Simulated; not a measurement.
Consider the redistribution: `[SH][Ge][Cl]` + `CC1=CC(C(F)(F)F)=[O+][Ti-]([OH])([Cl])([Cl])[O]1` → `[OH][Ge][SH]` + `CC1=CC(C(F)(F)F)=[O+][Ti-]([Cl])([Cl])([Cl])[O]1`.

Computed with an electronic-structure code on PBE0-D4/def2-TZVP structures; ΔE is electronic, products minus reactants. CCSD(T)/CBS adds triple-zeta CCSD(T) − MP2 to the extrapolated MP2 energy (def2 sets, frozen cores). DFT in def2-TZVPP. For Ge, Ti outer-core shells are correlated without core-valence functions, which leaves a few kJ/mol of doubt a bond. Scalar relativity is left out up to krypton. One conformer a species, not always the lowest.

Q: Is it downhill or uphill in electronic energy at CCSD(T)/CBS, and by how much? (Best estimate.)

A: Computed: Uphill: ΔE = +4.2 kcal/mol.

Q: What do these levels give: LDA (SPW92), PBE0-D4, r2SCANh-D4, BHLYP-D4, ωB97X-V, ωB97M-V, B2PLYP, r2SCANh, CAM-B3LYP, CCSD/def2-SVP, HF/def2-TZVPP, HF/def2-QZVPP? (Best estimate.)

A: the program gave: LDA (SPW92) 4.0, PBE0-D4 5.0, r2SCANh-D4 4.3, BHLYP-D4 5.7, ωB97X-V 5.6, ωB97M-V 5.5, B2PLYP 3.4, r2SCANh 4.4, CAM-B3LYP 5.7, CCSD/def2-SVP 9.4, HF/def2-TZVPP 6.9, HF/def2-QZVPP 6.7 kcal/mol.

Largest T1 diagnostic among the species: 0.022, so the coupled-cluster value is less sure than usual.

From BLYP to BHLYP (50 % exact exchange), in def2-TZVPP and without D4, ΔE moves by +1.0 kcal/mol. At CCSD(T), def2-SVP lies +3.2 kcal/mol from the extrapolated value and def2-TZVPP −0.1 kcal/mol. In def2-TZVPP, CCSD(T) changes the Hartree–Fock value by −2.9 kcal/mol (the triples alone add −1.5 kcal/mol) and MP2 changes it by −4.6 kcal/mol.

Wall-clock times of runs on species here (4 to 19 atoms): BHLYP-D4/def2-TZVPP single point (4 runs), 1.1 to 2.5 s each on 2 to 11 threads, plus one NVIDIA H100 GPU for 2 of the runs; CCSD(T)/def2-TZVPP single point (4 runs), 10 s to 1.7 min each on 2 to 11 threads, plus one NVIDIA H100 GPU for 2 of the runs. They ran on AMD EPYC 7R13 or Arm Neoverse V2 (where recorded). Some hosts were shared, so the times are rough. The program was a development build.
